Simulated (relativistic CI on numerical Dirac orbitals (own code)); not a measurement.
Cn3+ (6d9) in a crystal field

Calculated by Dirac-Coulomb-Breit CI, KLI orbitals optimised for each configuration, model QED, valence Slater integrals scaled by 0.85, one configuration in a parametric crystal field (own radial code). The configuration is assumed, with all valence electrons in the open shell. The configuration is assumed, with all valence electrons in the open shell.

Field parameters in Wybourne normalisation: D3d B²₀ = −7Dσ, B⁴₀ = −14Dq − 21Dτ, B⁴₃ = −14√(10/7) Dq. The field is a parameter set, without covalency.

S is read from ⟨S²⟩ = S(S + 1).

Levels (cm⁻¹, degeneracy): 0 (2), 1510 (2), 16634 (2), 35266 (2), 37536 (2).

(1) Which field gives this pattern?
A. D3d, 10Dq = 21550, Dσ = -980, Dτ = -230 cm⁻¹
B. D3d, 10Dq = 21550, Dσ = 980, Dτ = -230 cm⁻¹
C. D3d, 10Dq = 21550, Dσ = 330, Dτ = -230 cm⁻¹
D. D3d, 10Dq = 21550, Dσ = 110, Dτ = -230 cm⁻¹

## Answers

(1) B. D3d, 10Dq = 21550, Dσ = 980, Dτ = -230 cm⁻¹, ground level with S = 0.50.
